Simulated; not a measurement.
Reactions of `N[B]([SiH3])[SbH2]`.

Program: an electronic-structure code. Geometries: PBE0-D4/def2-TZVP. ΔE: electronic, gas phase. CCSD(T)/CBS is the MP2 limit (def2-TZVPP, def2-QZVPP) plus CCSD(T) − MP2 in def2-TZVPP, frozen cores. This one scheme is used for every species, atoms too. No spin–orbit coupling; open shells (•) take unrestricted orbitals. Spin–orbit coupling would lower the free atoms: a little for B, Si. def2 core potentials past Kr. Bonds to Sb, Te are less sure, by a few kJ/mol each and by 10 to 20 or more in all where they break to atoms, as the def2 sets lack core-valence functions. One conformer a species, not always the lowest.

(1) Order these by ΔE at CCSD(T)/CBS, lowest first. (An estimate is asked.)
A. `N[B]([SiH3])[SbH2]` → B• + 7 H• + N• + Sb• + Si•
B. `N[B]([SiH3])[SbH2]` + `C[NH][AlH][OH]` → `C[NH][AlH][O][SiH3]` + `N[BH][SbH2]`
C. `N[B]([SiH3])[SbH2]` + `B[SiH2]CS` → `SC[SiH2][SbH2]` + `BB(N)[SiH3]`
D. `N[B]([SiH3])[SbH2]` + CH₃NH₂ → `CN[SiH3]` + `N[BH][SbH2]`
E. `N[B]([SiH3])[SbH2]` + `OB(O)[TeH]` → `OB(O)[Te][SiH3]` + `N[BH][SbH2]`
F. `N[B]([SiH3])[SbH2]` + CH₃OH → `COB(N)[SiH3]` + stibine
G. `N[B]([SiH3])[SbH2]` + `C[SiH3]` → `NB([SiH3])C[SiH3]` + stibine
H. `N[B]([SiH3])[SbH2]` → `N[BH][SbH2]` + `[SiH2]`

Largest T1 diagnostic: 0.014, for `N[B]([SiH3])[SbH2]`.

## Answers

(1) B (-29.3 kcal/mol), F (-22.8 kcal/mol), E (-18.6 kcal/mol), D (-12.8 kcal/mol), C (-8.2 kcal/mol), G (+1.6 kcal/mol), H (+54.1 kcal/mol), A (+795.2 kcal/mol).

Wall-clock times of runs on species here (3 to 15 atoms): PBE0-D4/def2-TZVPP single point (17 runs), 0.25 to 6 s each; MP2/def2-QZVPP single point (13 runs), 4.9 to 37 s each; PBE0-D4/def2-TZVP relaxation (17 runs), 1.3 s to 1.9 min each; PBE0-D4/def2-TZVP vibrational analysis (13 runs), 0.9 s to 3.8 min each. They ran on 2 to 4 threads of various AMD EPYC, Arm Neoverse and Intel Xeon processors (where recorded). Some hosts were shared with other jobs. The program was a development build.
